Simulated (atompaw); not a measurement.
## Varying the PAW (atompaw) potential for S (Z = 16)

Base potential:

S (Z = 16), PAW, made with atompaw 4.2.0.5 (PBEsol, scalar-relativistic). Core [Ne], reference 3s1.75 3p4.25. Waves: 3s (bound): rc 1.35 bohr; 3s channel at 0.45 Ry: rc 1.35 bohr; 3p (bound): rc 1.35 bohr; 3p channel at 0.35 Ry: rc 1.20 bohr. Local part: ultrasoft scheme with l = 2 at -0.5 Ry, radius 1.00 bohr. Core correction: smooth core density matched at 1.00 bohr. Augmentation charge: sinc compensation charge, radius 1.15 bohr; PAW radius 1.35 bohr; waves and projectors: custom rrkj vanderbiltortho.

All-electron outer shells of the reference configuration (PBEsol, scalar-relativistic, ld1.x):

| shell | level (eV) | outermost node (bohr) | outermost maximum (bohr) |
| --- | --- | --- | --- |
| 2s | -211.61 | 0.13 | 0.39 |
| 2p | -156.68 | – | 0.33 |
| 3s | -17.37 | 0.60 | 1.40 |
| 3p | -7.12 | 0.58 | 1.59 |

Cutoffs, loose and tight: the cutoffs (Ry, on a coarse ladder) from which the occupation-weighted sum of valence levels, in a spherical-Bessel basis at the reference potential, stays within 10 and 1 mRy of its value at 400 Ry. They see the waves, projectors and local potential, not the compensation charge or the core. A dash means not determined.

A true bound ghost makes a file unfit for plane-wave use even where its test errors are small: the radial tests pick states by their node count and pass the ghost by.

| change | outcome | cutoff, loose | cutoff, tight | bound ghosts |
| --- | --- | --- | --- | --- |
| base | generated | 18 Ry | 40 Ry | none |
| all radii scaled by about 0.79 (s 1.06, p 1.06 bohr); local potential ultrasoft scheme with l = 2 at -0.5 Ry, radius 0.78 bohr; augmentation sinc compensation charge, radius 0.90 bohr; PAW radius 1.06 bohr; waves and projectors: custom rrkj vanderbiltortho; core correction smooth core density matched at 0.78 bohr | failed: atompaw: The overlap operator has at least one negative eigenvalue! | – | – | – |
| local potential troulliermartins scheme with l = 2 at -0.5 Ry, radius 1.00 bohr | generated | 18 Ry | 40 Ry | none |
| wave 3s (bound): rc 1.35 bohr becomes 3s (bound): rc 1.10 bohr | failed: atompaw: The overlap operator has at least one negative eigenvalue! | – | – | – |
| local potential ultrasoft scheme with l = 2 at -0.5 Ry, radius 1.08 bohr | generated | 18 Ry | 40 Ry | none |
| augmentation sinc compensation charge, radius 1.15 bohr; PAW radius 1.35 bohr; waves and projectors: custom polynom gramschmidtortho | generated | 30 Ry | 50 Ry | s |
| functional LDA (PW92) | generated | 18 Ry | 40 Ry | none |
| augmentation sinc compensation charge, radius 1.02 bohr; PAW radius 1.35 bohr; waves and projectors: custom rrkj vanderbiltortho | generated | 18 Ry | 40 Ry | none |
| wave 3p channel at 0.35 Ry: rc 1.20 bohr becomes 3p channel at 3.8 Ry: rc 1.20 bohr | generated | 18 Ry | 40 Ry | none |
| augmentation sinc compensation charge, radius 1.15 bohr; PAW radius 1.35 bohr; waves and projectors: custom rrkj gramschmidtortho | generated | 18 Ry | 40 Ry | none |

What comes out with this change to the base: wave 3p (bound): rc 1.35 bohr becomes 3p (bound): rc 1.10 bohr?

outcome: generated; cutoff, loose: 30 Ry; cutoff, tight: 50 Ry; bound ghosts: none.

Time and hardware: 11 timed runs behind this (2 unconverged or failed) lasted 0.67 to 0.93 s of wall time each (median 0.81 s), on one thread (processor not recorded).
